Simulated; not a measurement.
Polarisability of neutral curium, [Rn] 5f7 6d1 7s2, at imaginary frequency. Method: non-relativistic Kohn-Sham, LB94 model potential, spin-polarised, spherical densities, point nucleus; open shells are filled with parallel spins first (spin-orbit coupling, left out, can overturn this in heavy ions); relativity is left out, which matters for an element this heavy; computed with a radial shooting solver on a logarithmic mesh with Libxc functionals. Response by self-consistent Sternheimer equations with the Hartree and adiabatic LDA kernel.

w (hartree),alpha1(iw) (bohr^3)
0.00266,164.5
0.0143,162.1
0.0360,150.4
0.0697,122.8
0.118,85.90
0.186,54.08
0.280,33.10
0.413,20.66
0.605,13.24
0.892,8.472
1.35,5.183
2.12,2.899
3.59,1.406
6.94,0.5247
17.5,0.1172

Static values: alpha1 = 164.5 bohr^3 (24.38 angstrom^3; uncoupled 322.5). C6 = 2660, triple-dipole C9 = 309100 atomic units. One-pole (London) frequency 4 C6 / (3 alpha1^2) = 0.131 hartree, against 0.217 for minus the highest occupied eigenvalue. Recommended static value: 144 bohr^3 (Schwerdtfeger and Nagle, 2023 table).

Run time: the run behind this took 2.1 s (wall time) on one thread (processor not recorded).
